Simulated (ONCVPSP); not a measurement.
**Cutoff test, scandium (Sc), ONCV**

ONCVPSP 4.0.1 input, shortened (lines: element, Z, core and valence counts, functional; n l f; lmax; l rc ep ncon nbas qcut; lloc lpopt rc5 dvloc0; l nproj debl; icmod fcfact rcfact), PBE, scalar-relativistic:

```
  Sc 21.00    3    4        4      upf
    1    0    2.00
    2    0    2.00
    2    1    6.00
    3    0    2.00
    3    1    6.00
    3    2    1.00
    4    0    1.00
    2
    0    1.65    0.00    4    8    6.50
    1    1.60    0.00    4    8   10.90
    2    2.40    0.00    3    8    5.50
    4    5    1.20    2.00
    0    2    2.20
    1    2    0.50
    2    2    0.50
    0    0.00    0.00
```

In the p channel the program set the typed energies aside and used -1.493, 0.250 Ha.

Question: For each optimised wave give the share of its norm inside rc, the residual kinetic energy above qcut (Ha) and the cutoffs (Ha) for errors of 10, 1, 0.1 and 0.01 mHa per electron.

Answer:

```csv
wave,norm inside rc,residual KE,10 mHa,1 mHa,0.1 mHa,0.01 mHa
3s,0.914,2.6e-05,10.3,15.4,19.1,39.7
4s,0.050,1.9e-05,4.1,13.6,18.4,24.3
3p,0.837,5.7e-09,12.9,16.8,20.4,33.9
p projector 2,0.038,5.6e-10,9.5,13.9,17.8,30.9
3d,0.807,5.1e-05,10.6,12.7,14.5,45.2
d projector 2,0.158,1.1e-04,10.7,13.1,15.6,38.5
```

The occupied waves need 17 Ha and 20 Ha for 1 and 0.1 mHa. Its largest configuration-test error is +389 meV.

Timing: the ONCVPSP run behind this took 3.7 s (wall time) on one thread (processor not recorded).
